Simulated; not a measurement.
Nudged elastic band run: Cl3F2H3OW

Input file:

```yaml
crystal:
  periodic: [false, false, false]
  atoms:
    - { symbol: W, position_ang: [-0.052726, -0.155874, 0.071478] }
    - { symbol: F, position_ang: [-0.985211, -0.857547, 1.574752] }
    - { symbol: Cl, position_ang: [1.851011, 0.233249, -1.226228] }
    - { symbol: F, position_ang: [0.595381, 1.312993, 1.059951] }
    - { symbol: Cl, position_ang: [-1.932539, 1.129837, -0.30157] }
    - { symbol: Cl, position_ang: [-0.137371, -2.423298, -0.632488] }
    - { symbol: H, position_ang: [-0.493528, -0.226163, -1.524928] }
    - { symbol: O, position_ang: [1.577137, -1.144237, 1.407831] }
    - { symbol: H, position_ang: [1.772465, -2.042657, 1.087927] }
    - { symbol: H, position_ang: [1.161578, -1.261102, 2.280477] }
basis:
  gaussian: { orbitals: def2-SVP }
hamiltonian:
  xc: b3lyp
neb:
  order_check: false
  images: 7
  f_tol: 0.05
  max_iterations: 60
  final_atoms:
    - { symbol: W, position_ang: [0.13627079, -0.30120527, -0.01541381] }
    - { symbol: F, position_ang: [-0.68292128, -0.94562916, 2.30288255] }
    - { symbol: Cl, position_ang: [2.16353766, -0.30047291, -1.29459172] }
    - { symbol: F, position_ang: [0.55498304, 1.33307888, 0.77882289] }
    - { symbol: Cl, position_ang: [-2.0424214, 0.52313868, -0.04175113] }
    - { symbol: Cl, position_ang: [-0.67265686, -2.28894185, -0.82316251] }
    - { symbol: H, position_ang: [-0.02112728, 0.37321867, -1.53546326] }
    - { symbol: O, position_ang: [1.40000495, -1.20530895, 1.15346479] }
    - { symbol: H, position_ang: [2.31777984, -1.34887641, 0.86235703] }
    - { symbol: H, position_ang: [0.20274754, -1.27380069, 2.41005718] }
  initial_path:
    images:
      - { positions_ang: [[-0.052726, -0.155874, 0.071478], [-0.985211, -0.857547, 1.574752], [1.851011, 0.233249, -1.226228], [0.595381, 1.312993, 1.059951], [-1.932539, 1.129837, -0.30157], [-0.137371, -2.423298, -0.632488], [-0.493528, -0.226163, -1.524928], [1.577137, -1.144237, 1.407831], [1.772465, -2.042657, 1.087927], [1.161578, -1.261102, 2.280477]] }
      - { positions_ang: [[-0.03682948, -0.10568427, 0.0692619], [-0.74096965, -0.69507702, 1.74306049], [1.98839357, 0.17735145, -0.89981237], [0.45564854, 1.45535784, 0.86376208], [-2.04410953, 0.86740551, -0.21472934], [-0.10857846, -2.39973689, -0.52737076], [-0.36369669, -0.10903858, -1.55518357], [1.54546591, -1.25459865, 1.2053209], [1.57566094, -2.15198926, 0.94978847], [1.08521185, -1.21878912, 2.1631042]] }
      - { positions_ang: [[-0.02093296, -0.05549454, 0.06704579], [-0.4967283, -0.53260705, 1.91136899], [2.12577613, 0.1214539, -0.57339673], [0.31591608, 1.59772268, 0.66757317], [-2.15568005, 0.60497402, -0.12788868], [-0.07978592, -2.37617578, -0.42225353], [-0.23386538, 0.00808584, -1.58543914], [1.51379481, -1.3649603, 1.00281079], [1.37885689, -2.26132152, 0.81164994], [1.0088457, -1.17647625, 2.04573139]] }
      - { positions_ang: [[-0.00503644, -0.00530481, 0.06482969], [-0.25248694, -0.37013707, 2.07967748], [2.2631587, 0.06555635, -0.2469811], [0.17618363, 1.74008752, 0.47138425], [-2.26725058, 0.34254253, -0.04104802], [-0.05099338, -2.35261467, -0.31713629], [-0.10403407, 0.12521025, -1.61569471], [1.48212372, -1.47532194, 0.80030069], [1.18205283, -2.37065378, 0.67351141], [0.93247955, -1.13416337, 1.92835859]] }
      - { positions_ang: [[0.01086008, 0.04488492, 0.06261359], [-0.00824559, -0.20766709, 2.24798597], [2.40054127, 0.0096588, 0.07943454], [0.03645117, 1.88245236, 0.27519534], [-2.37882111, 0.08011104, 0.04579264], [-0.02220084, -2.32905356, -0.21201905], [0.02579724, 0.24233467, -1.64595028], [1.45045262, -1.58568359, 0.59779058], [0.98524878, -2.47998604, 0.53537288], [0.85611339, -1.09185049, 1.81098579]] }
      - { positions_ang: [[0.04221276, -0.04163763, 0.04310674], [-0.17691451, -0.39215761, 2.26171012], [2.34129036, -0.06787413, -0.26407203], [0.16608413, 1.74510899, 0.40110223], [-2.29472118, 0.19086795, 0.0239067], [-0.18481484, -2.31902563, -0.36480492], [0.01406611, 0.27505567, -1.61832852], [1.4378407, -1.49058993, 0.73670914], [1.31838154, -2.19720864, 0.61711892], [0.69277193, -1.13733804, 1.96075363]] }
      - { positions_ang: [[0.07356543, -0.12816018, 0.02359989], [-0.34558343, -0.57664812, 2.27543426], [2.28203946, -0.14540705, -0.60757859], [0.2957171, 1.60776562, 0.52700911], [-2.21062125, 0.30162486, 0.00202076], [-0.34742885, -2.3089977, -0.51759078], [0.00233498, 0.30777667, -1.59070677], [1.42522879, -1.39549627, 0.87562769], [1.65151431, -1.91443123, 0.69886496], [0.52943047, -1.18282559, 2.11052148]] }
      - { positions_ang: [[0.10491811, -0.21468273, 0.00409304], [-0.51425235, -0.76113864, 2.2891584], [2.22278856, -0.22293998, -0.95108515], [0.42535007, 1.47042225, 0.652916], [-2.12652133, 0.41238177, -0.01986519], [-0.51004285, -2.29896977, -0.67037665], [-0.00939615, 0.34049767, -1.56308501], [1.41261687, -1.30040261, 1.01454624], [1.98464707, -1.63165382, 0.78061099], [0.36608901, -1.22831314, 2.26028933]] }
      - { positions_ang: [[0.13627079, -0.30120527, -0.01541381], [-0.68292128, -0.94562916, 2.30288255], [2.16353766, -0.30047291, -1.29459172], [0.55498304, 1.33307888, 0.77882289], [-2.0424214, 0.52313868, -0.04175113], [-0.67265686, -2.28894185, -0.82316251], [-0.02112728, 0.37321867, -1.53546326], [1.40000495, -1.20530895, 1.15346479], [2.31777984, -1.34887641, 0.86235703], [0.20274754, -1.27380069, 2.41005718]] }
```

Run as:

```bash
$ dft run input.yaml --threads 4 --pin off --max-ram 5120MiB --backend cpu --events-out ev --progress --plain --runs-dir out
```

Output, in part (warnings, iteration lines, the closing report on the highest movable image, with atoms numbered from 0):

```
NEB end point (image 0): max|allowed force component| = 2.282e-2 eV/Å (the criterion of neb.relax_end_points is 1.000e-2)
NEB end point (image 8): max|allowed force component| = 8.048e-3 eV/Å (the criterion of neb.relax_end_points is 1.000e-2)
NEB iter   1: max|band force component| = 7.670e1 eV/Å  barrier→ = 13.7767 eV  barrier← = 13.1343 eV  Δτ_max = 0.2000 Å  (352 SCF iters)
NEB iter   2: max|band force component| = 6.967e0 eV/Å  barrier→ = 7.1012 eV  barrier← = 6.4588 eV  Δτ_max = 0.2000 Å  (338 SCF iters)
NEB iter   3: max|band force component| = 3.974e0 eV/Å  barrier→ = 4.4991 eV  barrier← = 3.8567 eV  Δτ_max = 0.2000 Å  (297 SCF iters)
NEB iter   4: max|band force component| = 2.255e0 eV/Å  barrier→ = 2.9468 eV  barrier← = 2.3044 eV  Δτ_max = 0.1999 Å  (289 SCF iters)
NEB iter   5: max|band force component| = 1.991e0 eV/Å  barrier→ = 2.2222 eV  barrier← = 1.5798 eV  Δτ_max = 0.1998 Å  (271 SCF iters)
NEB iter   6: max|band force component| = 1.468e0 eV/Å  barrier→ = 1.8765 eV  barrier← = 1.2341 eV  Δτ_max = 0.1965 Å  (265 SCF iters)
NEB iter   7: max|band force component| = 8.636e-1 eV/Å  barrier→ = 1.5291 eV  barrier← = 0.8867 eV  Δτ_max = 0.1991 Å  (274 SCF iters)
NEB iter   8: max|band force component| = 8.703e-1 eV/Å  barrier→ = 1.2313 eV  barrier← = 0.5889 eV  Δτ_max = 0.1003 Å  (289 SCF iters)
NEB iter   9: max|band force component| = 6.149e-1 eV/Å  barrier→ = 1.0704 eV  barrier← = 0.4280 eV  Δτ_max = 0.0999 Å  (257 SCF iters)
NEB iter  10: max|band force component| = 7.679e-1 eV/Å  barrier→ = 0.9576 eV  barrier← = 0.3152 eV  Δτ_max = 0.0507 Å  (256 SCF iters)
NEB iter  11: max|band force component| = 4.670e-1 eV/Å  barrier→ = 0.9547 eV  barrier← = 0.3122 eV  CI = image 4  Δτ_max = 0.1008 Å  (263 SCF iters)
NEB iter  12: max|band force component| = 3.379e-1 eV/Å  barrier→ = 1.0600 eV  barrier← = 0.4176 eV  CI = image 4  Δτ_max = 0.1729 Å  (262 SCF iters)
NEB iter  13: max|band force component| = 8.760e-1 eV/Å  barrier→ = 1.1613 eV  barrier← = 0.5189 eV  CI = image 4  Δτ_max = 0.0866 Å  (265 SCF iters)
NEB iter  14: max|band force component| = 3.214e-1 eV/Å  barrier→ = 1.0944 eV  barrier← = 0.4520 eV  CI = image 4  Δτ_max = 0.1711 Å  (263 SCF iters)
NEB iter  15: max|band force component| = 3.616e-1 eV/Å  barrier→ = 1.0839 eV  barrier← = 0.4415 eV  CI = image 4  Δτ_max = 0.0856 Å  (258 SCF iters)
NEB iter  16: max|band force component| = 1.707e-1 eV/Å  barrier→ = 1.0684 eV  barrier← = 0.4260 eV  CI = image 4  Δτ_max = 0.1713 Å  (264 SCF iters)
NEB iter  17: max|band force component| = 3.255e-1 eV/Å  barrier→ = 1.0645 eV  barrier← = 0.4221 eV  CI = image 4  Δτ_max = 0.0876 Å  (273 SCF iters)
NEB iter  18: max|band force component| = 2.640e-1 eV/Å  barrier→ = 1.0483 eV  barrier← = 0.4058 eV  CI = image 4  Δτ_max = 0.0436 Å  (259 SCF iters)
NEB iter  19: max|band force component| = 3.202e-1 eV/Å  barrier→ = 1.0336 eV  barrier← = 0.3912 eV  CI = image 4  Δτ_max = 0.0216 Å  (262 SCF iters)
NEB iter  20: max|band force component| = 2.331e-1 eV/Å  barrier→ = 1.0267 eV  barrier← = 0.3843 eV  CI = image 4  Δτ_max = 0.0216 Å  (275 SCF iters)
NEB iter  21: max|band force component| = 1.556e-1 eV/Å  barrier→ = 1.0199 eV  barrier← = 0.3775 eV  CI = image 4  Δτ_max = 0.0438 Å  (276 SCF iters)
NEB iter  22: max|band force component| = 1.540e-1 eV/Å  barrier→ = 1.0068 eV  barrier← = 0.3644 eV  CI = image 4  Δτ_max = 0.0437 Å  (265 SCF iters)
NEB iter  23: max|band force component| = 1.639e-1 eV/Å  barrier→ = 0.9942 eV  barrier← = 0.3518 eV  CI = image 4  Δτ_max = 0.0217 Å  (261 SCF iters)
NEB iter  24: max|band force component| = 1.669e-1 eV/Å  barrier→ = 0.9882 eV  barrier← = 0.3458 eV  CI = image 4  Δτ_max = 0.0216 Å  (276 SCF iters)
NEB iter  25: max|band force component| = 1.618e-1 eV/Å  barrier→ = 0.9823 eV  barrier← = 0.3399 eV  CI = image 4  Δτ_max = 0.0435 Å  (267 SCF iters)
NEB iter  26: max|band force component| = 1.995e-1 eV/Å  barrier→ = 0.9709 eV  barrier← = 0.3285 eV  CI = image 4  Δτ_max = 0.0434 Å  (266 SCF iters)
NEB iter  27: max|band force component| = 1.828e-1 eV/Å  barrier→ = 0.9602 eV  barrier← = 0.3177 eV  CI = image 4  Δτ_max = 0.0436 Å  (261 SCF iters)
NEB iter  28: max|band force component| = 1.548e-1 eV/Å  barrier→ = 0.9507 eV  barrier← = 0.3083 eV  CI = image 4  Δτ_max = 0.0879 Å  (267 SCF iters)
NEB iter  29: max|band force component| = 1.595e-1 eV/Å  barrier→ = 0.9363 eV  barrier← = 0.2939 eV  CI = image 4  Δτ_max = 0.0868 Å  (260 SCF iters)
NEB iter  30: max|band force component| = 1.269e-1 eV/Å  barrier→ = 0.9307 eV  barrier← = 0.2883 eV  CI = image 4  Δτ_max = 0.0866 Å  (259 SCF iters)
NEB iter  31: max|band force component| = 1.148e-1 eV/Å  barrier→ = 0.9274 eV  barrier← = 0.2850 eV  CI = image 4  Δτ_max = 0.0860 Å  (262 SCF iters)
NEB iter  32: max|band force component| = 1.292e-1 eV/Å  barrier→ = 0.9238 eV  barrier← = 0.2814 eV  CI = image 4  Δτ_max = 0.0432 Å  (261 SCF iters)
NEB iter  33: max|band force component| = 1.274e-1 eV/Å  barrier→ = 0.9194 eV  barrier← = 0.2770 eV  CI = image 4  Δτ_max = 0.0433 Å  (265 SCF iters)
NEB iter  34: max|band force component| = 1.741e-1 eV/Å  barrier→ = 0.9156 eV  barrier← = 0.2732 eV  CI = image 4  Δτ_max = 0.0436 Å  (264 SCF iters)
NEB iter  35: max|band force component| = 1.839e-1 eV/Å  barrier→ = 0.9124 eV  barrier← = 0.2700 eV  CI = image 4  Δτ_max = 0.0439 Å  (260 SCF iters)
NEB iter  36: max|band force component| = 1.841e-1 eV/Å  barrier→ = 0.9092 eV  barrier← = 0.2667 eV  CI = image 4  Δτ_max = 0.0432 Å  (263 SCF iters)
NEB iter  37: max|band force component| = 1.871e-1 eV/Å  barrier→ = 0.9060 eV  barrier← = 0.2636 eV  CI = image 4  Δτ_max = 0.0433 Å  (265 SCF iters)
NEB iter  38: max|band force component| = 1.279e-1 eV/Å  barrier→ = 0.9024 eV  barrier← = 0.2600 eV  CI = image 4  Δτ_max = 0.0439 Å  (259 SCF iters)
NEB iter  39: max|band force component| = 1.007e-1 eV/Å  barrier→ = 0.8986 eV  barrier← = 0.2562 eV  CI = image 4  Δτ_max = 0.0434 Å  (267 SCF iters)
NEB iter  40: max|band force component| = 1.169e-1 eV/Å  barrier→ = 0.8953 eV  barrier← = 0.2529 eV  CI = image 4  Δτ_max = 0.0216 Å  (267 SCF iters)
NEB iter  41: max|band force component| = 8.868e-2 eV/Å  barrier→ = 0.8940 eV  barrier← = 0.2516 eV  CI = image 4  Δτ_max = 0.0216 Å  (267 SCF iters)
NEB iter  42: max|band force component| = 6.477e-2 eV/Å  barrier→ = 0.8931 eV  barrier← = 0.2507 eV  CI = image 4  Δτ_max = 0.0216 Å  (271 SCF iters)
NEB iter  43: max|band force component| = 8.601e-2 eV/Å  barrier→ = 0.8926 eV  barrier← = 0.2502 eV  CI = image 4  Δτ_max = 0.0108 Å  (262 SCF iters)
NEB iter  44: max|band force component| = 8.694e-2 eV/Å  barrier→ = 0.8922 eV  barrier← = 0.2497 eV  CI = image 4  Δτ_max = 0.0216 Å  (250 SCF iters)
NEB iter  45: max|band force component| = 5.712e-2 eV/Å  barrier→ = 0.8909 eV  barrier← = 0.2485 eV  CI = image 4  Δτ_max = 0.0431 Å  (246 SCF iters)
NEB iter  46: max|band force component| = 4.573e-2 eV/Å  barrier→ = 0.8903 eV  barrier← = 0.2479 eV  CI = image 4  Δτ_max = 0.0000 Å  (503 SCF iters)
Total energy: -46912.16242132 eV, -1723.9901707776 hartree
Atom 0 at     0.368425    -0.178128    -0.042573 Å, force     0.003830    -0.007239    -0.014751 eV/Å
Atom 1 at     0.602375     0.176079     2.121944 Å, force    -0.005439    -0.045824     0.000131 eV/Å
Atom 2 at     2.593876     0.395951    -0.291324 Å, force     0.012833    -0.000557     0.000034 eV/Å
Atom 3 at     0.075529     1.666795     0.064931 Å, force    -0.003513    -0.006370    -0.005348 eV/Å
Atom 4 at    -1.862852    -0.606220     0.628702 Å, force    -0.007849    -0.003081     0.013017 eV/Å
Atom 5 at     0.632997    -1.720634    -1.759685 Å, force     0.002334     0.012816     0.002091 eV/Å
Atom 6 at    -0.659844     0.167156    -1.296710 Å, force     0.003026    -0.001156     0.002380 eV/Å
Atom 7 at     0.733900    -1.807858     1.153738 Å, force     0.004955     0.012091    -0.010578 eV/Å
Atom 8 at     0.177453    -2.601332     1.155340 Å, force    -0.010708     0.002623     0.010270 eV/Å
Atom 9 at     0.694339    -0.926607     2.062839 Å, force     0.000530     0.036697     0.002754 eV/Å
Dipole moment:    -0.009725    -0.597749     0.046732 e Å
```

The run converged. The profile has 3 maxima (images 2, 4, 7) with wells between them (images 3, 6): this band takes more than one step, which may be the mechanism or a detour left from its start path. A vibrational analysis at the climbing image gives one clearly imaginary mode, 636i cm⁻¹: a first-order saddle point. The orbitals stay closed-shell, which can raise the energy where a bond breaks towards radicals; this wasn't checked here.

Final band (atoms are numbered from 1 in the order of the input):

| image | path coordinate (Å) | energy (kcal/mol) | W1–F2 (Å) | O8–H10 (Å) | F2–H10 (Å) |
| --- | --- | --- | --- | --- | --- |
| 0 | 0.00 | 0.0 | 1.90 | 0.97 | 2.30 |
| 1 | 1.82 | 6.6 | 1.92 | 0.97 | 2.14 |
| 2 | 3.64 | 11.2 | 1.92 | 0.97 | 2.24 |
| 3 | 5.46 | 4.0 | 1.91 | 0.97 | 2.20 |
| 4 | 7.28 | 20.5 | 2.21 | 1.27 | 1.11 |
| 5 | 8.91 | 15.8 | 2.76 | 1.84 | 0.94 |
| 6 | 10.54 | 15.7 | 3.57 | 1.82 | 0.93 |
| 7 | 12.17 | 16.9 | 2.97 | 1.83 | 0.94 |
| 8 | 13.80 | 14.8 | 2.54 | 1.74 | 0.95 |

Time of the run: 20 min on 4 threads of Arm Neoverse V2 (shared host), peak memory 0.48 GiB.
